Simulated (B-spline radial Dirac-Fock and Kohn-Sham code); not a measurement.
# Es⁵⁺: photoemission with 817 eV photons

System: Es⁵⁺, configuration 1s2 2s2 2p6 3s2 3p6 3d10 4s2 4p6 4d10 4f14 5s2 5p6 5d10 5f8 6s2 6p6.

The computed values come from a B-spline atomic structure program: the independent-particle Dirac-Slater model, thresholds from Dirac-Fock. The asymmetry parameter β is from the dipole term alone. Kinetic energies are from the vacuum level. Open shells are spread statistically over j, without multiplet splitting.

The last column is dσ/dΩ = σ/(4π) · [1 − (β/2) P₂(cos θ)] at θ = 0° from the beam of unpolarised light.

```csv
subshell,electrons,binding (eV),kinetic (eV),σ (kb),β,dσ/dΩ (kb/sr)
4f5/2,6,642.2,174.8,1450,0.37,94.3
4f7/2,8,625.3,191.7,?,?,?
5s,2,516.0,301.0,24.0,0.90,1.05
5p1/2,2,434.1,382.9,16.3,0.08,1.25
5p3/2,4,344.4,472.6,90.0,0.53,5.27
5d3/2,4,221.6,595.4,81.2,0.21,5.80
5d5/2,6,208.0,609.0,133,0.72,6.77
5f5/2,3.43,75.37,741.6,85.2,0.74,4.26
5f7/2,4.57,73.27,743.7,111,0.80,5.30
6s,2,129.7,687.3,6.75,1.18,0.220
6p1/2,2,101.1,715.9,4.16,0.52,0.246
6p3/2,4,83.44,733.6,18.4,0.80,0.877
```

Q: What are σ and β for 4f7/2?

A: σ = 1940 kb, the largest of all subshells and 49 % of the total, and β = 0.36, which gives dσ/dΩ = 127 kb/sr.

Run: 15 s of CPU time on 1 thread of Intel(R) Xeon(R) Platinum 8488C (shared host), peak memory 0.45 GiB.
